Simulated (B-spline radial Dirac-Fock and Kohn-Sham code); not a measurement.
# Core and valence levels of Rf⁹⁰⁺

System: rutherfordium as Rf⁹⁰⁺, 1s2 2s2 2p6 3s2 3p2 (predicted ground configuration); nuclear rms radius 5.9532 fm (A = 267).

Model: Dirac-Fock ΔSCF + Breit + QED. Program: a B-spline atomic structure program. Correlation and solid-state effects are left out. Energies are counted from the vacuum level.

All terms are in eV, carry their sign (relaxation lowers the binding energy) and add up to the binding energy; ⟨r⟩ is the mean radius of the orbital in the initial state.

| subshell | −ε (Koopmans) | relaxation | Breit | QED | binding energy | ⟨r⟩ (bohr) |
| --- | --- | --- | --- | --- | --- | --- |
| 1s | 167638.1 | -40.10 | -725.58 | -401.40 | 166471.0 | 0.011 |
| 2s | 40330.4 | -6.88 | -93.67 | -74.34 | 40155.5 | 0.046 |
| 2p1/2 | 39442.6 | -11.01 | -157.22 | -12.01 | 39262.3 | 0.036 |
| 2p3/2 | 32081.0 | -6.21 | -69.35 | -11.71 | 31993.7 | 0.048 |
| 3s | 16116.3 | -0.67 | -23.98 | -19.74 | 16071.9 | 0.114 |
| 3p | 14475.6 | -0.64 | -24.07 | -4.20 | 14446.7 | 0.123 |

For the deepest level, K (1s), the Breit terms make up -0.436 % of the binding energy, QED -0.241 % and orbital relaxation -0.024 %.

Going to the tabulated ground configuration of the next ion removes an electron from M2,3 (3p), computed at 14446.7 eV. NIST lists 15800 ± 300 eV as the ionisation energy of this species (theoretical), +1353.27 eV from the computed value. Where a p, d or f shell is open in either ion the computed value averages over both j values and all terms, while the table refers to the lowest levels; that difference holds spin-orbit splitting (largest in heavy or highly charged ions), term energies where several electrons share open shells, and correlation, and it can reach 10 % or more.
